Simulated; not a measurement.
Species: Hf3+. Configuration: [Kr] 4d10 4f14 5s2 5p4 5d1 6p2 (not the ground configuration). Method: non-relativistic Kohn-Sham, r2SCAN, spin-polarised, spherical densities, point nucleus; open shells are filled with parallel spins first (spin-orbit coupling, left out, can overturn this in heavy ions); meta-GGA in the generalised Kohn-Sham scheme; relativity is left out, which matters for an element this heavy; computed with a radial shooting solver on a logarithmic mesh with Libxc functionals.

Normalised radial functions P(r) = r R(r), r in bohr:

r,5p up,4f up,6p up
0.0006981,0.0003,0.0000,0.0001
0.0009461,0.0006,0.0000,0.0003
0.001282,0.0011,0.0000,0.0005
0.001738,0.0021,0.0000,0.0009
0.002336,0.0037,0.0000,0.0015
0.003166,0.0065,0.0000,0.0028
0.004291,0.0115,0.0000,0.0049
0.005816,0.0200,0.0000,0.0084
0.007882,0.0341,0.0000,0.0144
0.01068,0.0564,0.0001,0.0238
0.01436,0.0889,0.0002,0.0374
0.01946,0.1343,0.0007,0.0566
0.02638,0.1880,0.0022,0.0792
0.03575,0.2342,0.0064,0.0986
0.04845,0.2405,0.0176,0.1012
0.06566,0.1635,0.0455,0.0686
0.08828,-0.0133,0.1064,-0.0060
0.1196,-0.2428,0.2313,-0.1026
0.1622,-0.3513,0.4462,-0.1473
0.2198,-0.1594,0.7457,-0.0645
0.2978,0.2691,1.0568,0.1166
0.4037,0.5294,1.2494,0.2192
0.5471,0.2499,1.2135,0.0846
0.7355,-0.4008,0.9821,-0.1957
0.9968,-0.9398,0.6619,-0.3638
1.351,-0.9729,0.3677,-0.1937
1.831,-0.6037,0.1578,0.2441
2.481,-0.2256,0.0474,0.6277
3.363,-0.0502,0.0095,0.6388
4.521,-0.0058,0.0011,0.3512
6.128,-0.0002,0.0000,0.0942
8.304,0.0000,0.0000,0.0108

5p up: eigenvalue -75.062 eV, 3 radial nodes at r = 0.0867, 0.248, 0.618 bohr, <r> = 1.32 bohr, 90 % of the charge inside 1.90 bohr. 4f up: eigenvalue -66.308 eV, 0 radial nodes, <r> = 0.643 bohr, 90 % of the charge inside 1.07 bohr. 6p up: eigenvalue -24.045 eV, 4 radial nodes at r = 0.0866, 0.247, 0.601, 1.56 bohr, <r> = 3.11 bohr, 90 % of the charge inside 4.37 bohr.

The run behind this took 0.36 s on one thread (processor not recorded).
